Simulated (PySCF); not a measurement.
One of the candidates below gave these computed data.

All candidates are C6H3NO2.

| technique | computed result |
| --- | --- |
| Dipole | 7.43 D [CAM-B3LYP/def2-SVPD] |
| Couplings | largest of the computed one-bond spin–spin couplings (means over like bonds): 13C–1H +203.5, 13C–1H +182.1, 13C–1H +174.6 Hz [B3LYP/pcJ-1, spin–dipole term left out] |
| Polarisability | 80.5 au [CAM-B3LYP/def2-SVPD] |
| Rotational structure | rotational constants A, B, C: 3.147, 1.548, 1.038 GHz [GFN2-xTB] |
| 13C NMR | chemical shifts (computed TMS as zero) by class: 165.4 (1 C), 160.9 (1 C), 158.9 (1 C), 119.7 (1 C), 110.4 (1 C), 108.1 (1 C) ppm [GIAO PBE0/pcSseg-1] |
| 1H NMR | chemical shifts (computed TMS as zero) by class: 7.89 (1 H), 7.87 (1 H), 6.29 (1 H) ppm [GIAO PBE0/pcSseg-1] |
| NMR, other nuclei | isotropic shieldings of nuclei other than C and H, by class: -64 (1 N), -97 (1 O), 19 (1 O) ppm [GIAO PBE0/pcSseg-1] |
| Triplet | lowest triplet excitation (Tamm–Dancoff): 2.65 eV [TDA CAM-B3LYP/def2-SVPD] |

The electronic properties come from PySCF, for the isolated species, density fitting. Levels stand in brackets. Isolated species at its GFN2-xTB geometry, gas phase. NMR values are class means; diastereotopic atoms form classes of their own.

Question: Which candidate is it?
A. `N#CC#C/C=C\C(=O)O`
B. `N#Cc1cccoc1=O`
C. `C=C1C(C#N)=C1OC=O`

Answer: B. It is `N#Cc1cccoc1=O`. Numbering: `[N:1]#[C:2][c:3]1[cH:4][cH:5][cH:6][o:7][c:8]1=[O:9]`. Its formula, C6H3NO2, gives 6 degrees of unsaturation: 1 ring and 5 π bonds in the structure found (Kekulé form). 6 carbons fall into 6 classes; from least to most shielded: unsaturated ring CH carbon [C6] (165.4 ppm), ring carbonyl carbon [C8] (160.9 ppm), unsaturated ring CH carbon [C4] (158.9 ppm), nitrile carbon [C2] (119.7 ppm), unsaturated ring CH carbon [C5] (110.4 ppm), unsaturated ring carbon [C3] (108.1 ppm). Hydrogen classes from least to most shielded: 1 H on an unsaturated ring CH carbon, C6 (7.89 ppm), 1 H on an unsaturated ring CH carbon, C4 (7.87 ppm), 1 H on an unsaturated ring CH carbon, C5 (6.29 ppm). The other shieldings belong to: -64 ppm, nitrile nitrogen [N1]; -97 ppm, carbonyl oxygen [O9]; 19 ppm, ring oxygen [O7]. The couplings run between: +203.5 Hz, unsaturated ring CH carbon [C6] and its hydrogen; +182.1 Hz, unsaturated ring CH carbon [C5] and its hydrogen; +174.6 Hz, unsaturated ring CH carbon [C4] and its hydrogen. The optimised geometry has point group Cs and is an asymmetric top.

The others, at the same levels:
- `N#CC#C/C=C\C(=O)O` fails: its computed 13C shifts are 168.8 (1 C), 146.2 (1 C), 130.8 (1 C), 111.2 (1 C), 94.3 (1 C), 79.8 (1 C) ppm, 1H shifts are 6.87 (1 H), 6.50 (1 H), 6.33 (1 H) ppm and rotational constant A is 4.430 GHz (against 3.147 GHz).
- `C=C1C(C#N)=C1OC=O` fails: its computed 13C shifts are 159.9 (1 C), 150.5 (1 C), 118.8 (1 C), 112.2 (1 C), 98.1 (1 C), 72.1 (1 C) ppm, 1H shifts are 8.17 (1 H), 4.54 (1 H), 4.37 (1 H) ppm and rotational constant A is 1.988 GHz (against 3.147 GHz).

Each candidate is one conformer, not necessarily the lowest. The conformers computed, where there is a choice (atom-mapped SMILES and torsion angles):
- `[N:1]#[C:2][C:3]#[C:4]/[CH:5]=[CH:6]\[C:7](=[O:8])[OH:9]`: C5–C6–C7–O8 0°, H–O9–C7–C6 180°
- `[CH2:1]=[C:2]1[C:3]([C:4]#[N:5])=[C:6]1[O:7][CH:8]=[O:9]`: C3–C6–O7–C8 0°, C6–O7–C8–O9 0°

Wall times with 12 atoms in the input: PBE0/pcSseg-1 NMR shielding (3 runs), 18 to 20 s each; B3LYP/pcJ-1 indirect spin-spin coupling, 25 s; TDDFT CAM-B3LYP/def2-SVPD, 36 s. They ran on one thread (processor not recorded). Each time covers all that its run computed.
